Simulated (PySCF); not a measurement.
C6H7FSSi.
Geometry (GFN2-xTB, Å), atoms numbered from 1 in this order:
```xyz
16
C6H7FSSi angstrom
C      2.201   -0.828    1.491
C      1.529   -0.740    0.505
C      0.681   -0.614   -0.667
C      0.493    0.875   -1.025
Si    -0.879    1.478    0.145
F     -2.027    2.254   -0.685
C     -1.447   -0.286    0.596
C     -0.676   -1.176   -0.317
S     -1.238   -2.567   -0.925
H      2.813   -0.914    2.339
H      1.129   -1.180   -1.489
H      0.169    0.954   -2.065
H      1.442    1.402   -0.941
H     -0.529    2.354    1.244
H     -1.152   -0.518    1.622
H     -2.515   -0.486    0.521
```

Computed, not measured: TDDFT CAM-B3LYP/def2-SVPD, vertical, gas phase, core orbitals frozen in the response (PySCF).

Transition dipole moments from the ground state, in atomic units and in the frame of the coordinates above (overall signs are arbitrary), for the states with f of 0.002 or more among the lowest 8:

```csv
state,E (eV),μx,μy,μz
S2,5.480,0.078,0.586,0.205
S3,5.541,0.494,1.008,0.607
S4,5.636,-0.210,0.051,-0.129
S5,6.143,-0.460,-0.019,0.206
S6,6.250,0.036,0.470,0.234
S7,6.382,0.302,0.031,-0.118
S8,6.671,0.140,0.098,0.142
```

Task: Work out the oscillator strengths.

Result: f = (2/3) ΔE |μ|² with ΔE in hartree (27.2114 eV).

```
state  |μ|² (au)  |μ| (D)      f
   S2      0.392     1.59  0.053
   S3      1.629     3.24  0.221
   S4      0.064     0.64  0.009
   S5      0.254     1.28  0.038
   S6      0.277     1.34  0.042
   S7      0.106     0.83  0.017
   S8      0.049     0.56  0.008
```

Task: Which bond between heavy atoms lies closest to the direction of the S3 transition dipole?

Result: C8–S9, at 7° from it; next Si5–C7 at 43°.

Task: What angle do the transition dipoles of S2 and S3 make?

Result: |cos θ| = |μa·μb| / (|μa| |μb|) = 0.94, so θ ≈ 19° (taken between 0 and 90°, since the signs are arbitrary).

Task: What peak molar absorption coefficient would the strongest computed level give as a lone Gaussian band 0.4 eV wide at half height?

Result: ε(max) = 2.175×10⁸ f / FWHM, with the width in cm⁻¹. S3: 2.175×10⁸ × 0.2211 / 3226 ≈ 15000 L mol⁻¹ cm⁻¹.

On one thread of an Arm Neoverse N1, shared host, this took 2.3 min and 1.2 GiB of memory at its peak.

One conformer stands for the species.
